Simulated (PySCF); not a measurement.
**IH₃ to IH₇: adding ligands**

Level: r2SCAN in the def2-TZVP basis family, computed in PySCF with density fitting; scalar-relativistic core potentials for atoms from Rb on, none lighter, no spin–orbit coupling; open shells unrestricted.

Each entry is the lowest minimum that a search over a few typed start shapes (and spin states, where more than one is plausible) found, or that minimum re-optimised at the stated level; isomers with ligand–ligand bonds, or fragments after loss of a ligand pair, can lie lower.

```json
{"molecule": "IH₃", "2S+1": "1", "point group": "C2v", "mean bond to I (Å)": "1.771", "gap (eV)": "3.53", "lowest ω (cm⁻¹)": "826", "polar-tensor charge of I": "0.89", "atomisation (kJ/mol)": "462"}
{"molecule": "IH₅", "2S+1": "?", "point group": "?", "mean bond to I (Å)": "?", "gap (eV)": "?", "lowest ω (cm⁻¹)": "?", "polar-tensor charge of I": "?", "atomisation (kJ/mol)": "?"}
{"molecule": "IH₇", "2S+1": "1", "point group": "D5h", "mean bond to I (Å)": "1.758", "gap (eV)": "1.81", "lowest ω (cm⁻¹)": "439", "polar-tensor charge of I": "2.46", "atomisation (kJ/mol)": "603"}
```

Question: Fill in the row of IH₅.

Answer: 2S+1: 1; point group: C4v; mean bond to I (Å): 1.792; gap (eV): 3.22; lowest ω (cm⁻¹): 528; polar-tensor charge of I: 1.67; atomisation (kJ/mol): 580.

Left out of the table are members whose search was unfinished or whose lowest solution was spin-contaminated, unstable, very soft or bonded differently.

Run times: 3 timed runs behind this (inputs of 4 to 8 atoms) took 15 to 77 s of wall time each, on 2 to 4 threads of Arm Neoverse N1 or Arm Neoverse V1 (where recorded). Some hosts were shared with other jobs, which can slow a run.
